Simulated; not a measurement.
All-electron atom: U III in [Hg] 5f4 6p5.5 6d0.5 (fractional occupations, a model configuration). Method: scalar-relativistic Kohn-Sham, PBE, spin-polarised, spherical densities, finite nucleus; open shells are filled with parallel spins first (spin-orbit coupling, left out, can overturn this in heavy ions); Fermi nuclear charge, rms radius 5.8571 fm; computed with a radial shooting solver on a logarithmic mesh with Libxc functionals.

X-ray form factor f0, the Fourier transform of the density (f0(0) = 90):

| sin(theta)/lambda (1/angstrom) | f0 (electrons) |
|---|---|
| 0.05 | 88.924 |
| 0.1 | 85.995 |
| 0.15 | 81.905 |
| 0.2 | 77.359 |
| 0.25 | 72.857 |
| 0.3 | 68.656 |
| 0.4 | 61.392 |
| 0.5 | 55.372 |
| 0.6 | 50.207 |
| 0.8 | 41.785 |
| 1 | 35.388 |
| 1.25 | 29.211 |
| 1.5 | 24.286 |
| 2 | 17.600 |

Time and hardware: the run behind this took 0.44 s of wall time on one thread (processor not recorded).
